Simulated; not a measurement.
The input (input.yaml):

```yaml
crystal:
  periodic: [false, false, false]
  atoms:
    - { symbol: Hf, position_ang: [-0.61317, -0.169838, -0.395282] }
    - { symbol: Cl, position_ang: [0.085525, 1.400206, 2.903709] }
    - { symbol: Cl, position_ang: [1.366759, -1.162077, 0.405105] }
    - { symbol: Cl, position_ang: [-0.688502, 2.140013, -0.852725] }
    - { symbol: Cl, position_ang: [-1.285407, -1.336435, -2.320317] }
    - { symbol: P, position_ang: [-2.486553, -0.560848, 1.336762] }
    - { symbol: H, position_ang: [-3.562065, -0.723144, 0.385692] }
    - { symbol: H, position_ang: [-2.181682, -1.96504, 1.482684] }
    - { symbol: H, position_ang: [-1.215204, 1.065063, 2.945273] }
basis:
  gaussian: { orbitals: def2-SVP }
hamiltonian:
  xc: blyp
  dispersion: d4
relax:
  f_tol: 0.03
  max_steps: 50
```

Command:

```bash
$ dft run input.yaml --threads 4 --pin off --max-ram 5120MiB --backend cpu --events-out ev --progress --plain --runs-dir out
```

Hardware: 4 threads of Intel(R) Xeon(R) Platinum 8259CL CPU @ 2.50GHz (Skylake/Cascade Lake), on a shared host.

Q: Roughly how long does this run take, and how much memory?

A: 21 s, with a peak of 0.25 GiB, for 8 ionic steps.
